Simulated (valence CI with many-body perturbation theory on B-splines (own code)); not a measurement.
Basis-set convergence for Cn CVI

Computed by valence CI with perturbative core correlation (CI+MBPT): five valence electrons over a frozen Dirac-Fock core [He], radial functions for each j: 9 s, 9 p, 8 d, 6 f, 3 g, 1 h, with the one-electron correlation potential Σ1 (screened to all orders), the two-electron term Σ2, the three-electron term Σ3, Breit, model QED; selected single and double excitations, second order for the rest, scaled by the run's own slope (own B-spline code, finite nucleus).

The last digits are not significant, and no measured levels were compared; by estimate large intervals hold to a few tenths of a per cent, small ones and those within an open d or f shell to about a per cent. Among the levels kept, up to 2400 cm⁻¹ of a level comes from second order outside the variational space, and about a tenth of that is noise between levels of different J, which matters for small intervals. The start configuration was taken from a lighter ion of the sequence.

The reference run has the lowest level (2s^2 2p1/2^2 2p3/2) J=3/2 and an ionisation energy of 40608.4 eV. Its largest variational space holds 20000 state functions.

Levels are named by their leading jj configuration (3d3/2^4 stands for four electrons in 3d with j = 3/2), which in mixed levels can hold well under half, so a name can repeat and another be missing. Letters in brackets count levels of one name in rising energy.

Changed runs:
A. basis 6 s, 6 p, 5 d, 3 f, 1 g
B. basis 5 s, 5 p, 4 d, 2 f

Excitation energies of the reference run in eV, and shifts in cm⁻¹:

```tsv
Level	Reference	A	B
(2s^2 2p1/2 2p3/2^2) J=3/2	11133	+1756	+1730
(2s^2 2p1/2 2p3/2^2) J=5/2	11144	+2182	+2519
(2s^2 2p1/2 2p3/2^2) J=1/2	11259	+1689	+1836
(2s 2p1/2^2 2p3/2^2) J=5/2	11750	+1420	+635
(2s 2p1/2^2 2p3/2^2) J=1/2	11953	+992	+68
(2s 2p1/2^2 2p3/2^2) J=3/2	11956	+1397	+834
(2s^2 2p1/2^2 3s) J=1/2	18999	-77	-76
(2s^2 2p1/2^2 3p1/2) J=1/2	19188	-151	-546
(2s^2 2p3/2^3) J=3/2	22470	+2802	+2816
(2s^2 2p1/2^2 3p3/2) J=3/2	22480	+354	+11
(2s^2 2p1/2^2 3d3/2) J=3/2	22625	+1027	+1980
(2s 2p1/2 2p3/2^3) J=3/2 [a]	22971	+2182	+1310
Ionisation energy (eV)	40608.4	+0.052	-0.0045
```

Time and hardware: 3 timed runs behind this took 9.1 to 19 s of wall time each, on one thread of Arm Neoverse V1. The hosts were shared with other jobs.
